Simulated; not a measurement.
Reactions of FGaH$_{2}$OS (`[OH][Ga]([F])[SH]`).

Program: an electronic-structure code. Geometries: PBE0-D4/def2-TZVP. ΔE: electronic, gas phase. CCSD(T)/CBS is the MP2 limit (def2-TZVPP, def2-QZVPP) plus CCSD(T) − MP2 in def2-TZVPP, frozen cores. def2 core potentials past Kr. For Br, Ga, Ge, In, W outer-core shells are correlated without core-valence functions, which leaves a few kJ/mol of doubt a bond. Scalar relativity is left out up to krypton. Each species was taken in one conformer, which may not be the lowest.

(1) Order these by ΔE at CCSD(T)/CBS, lowest first. (An estimate is asked.)
A. `[OH][Ga]([F])[SH]` + `[F][W]([F])(=[S])=[S]` → `[F][Ga]([F])[SH]` + `[OH][W]([F])(=[S])=[S]`
B. `[OH][Ga]([F])[SH]` + `CBCO` → `O[CH2][Ga]([OH])[F]` + `CBS`
C. `[OH][Ga]([F])[SH]` + `O[SiH2]S` → `[F][Ga]([SH])[SH]` + `O[SiH2]O`
D. `[OH][Ga]([F])[SH]` + `C[N](C)[Ge]([F])([F])[F]` → `C[N](C)[Ga]([OH])[SH]` + `[F][Ge]([F])([F])[F]`
E. `[OH][Ga]([F])[SH]` + `C[N](C)[InH][Br]` → `C[N](C)[Ga]([F])[SH]` + `[OH][InH][Br]`
F. `[OH][Ga]([F])[SH]` + `B[C](=C)[AlH2]` → `[BH2][Ga]([OH])[F]` + `C=[C]([AlH2])S`
G. `[OH][Ga]([F])[SH]` + `C[Si]N(C)C` → `C[N](C)[Ga]([OH])[F]` + `C[Si]S`

Largest T1 diagnostic: 0.022, for `[OH][W]([F])(=[S])=[S]`.

Results:

(1) C (-0.79 eV), A (-0.08 eV), E (+0.03 eV), B (+0.15 eV), D (+0.28 eV), G (+0.53 eV), F (+1.38 eV).

Wall-clock times of runs on species here: PBE0-D4/def2-TZVP vibrational analysis (17 runs), 7 s to 3.1 min each. They ran on 2 to 4 threads of various AMD EPYC, Arm Neoverse and Intel Xeon processors (where recorded), plus one NVIDIA H100 GPU for 2 of the runs. Some shared hosts and GPUs; development build.
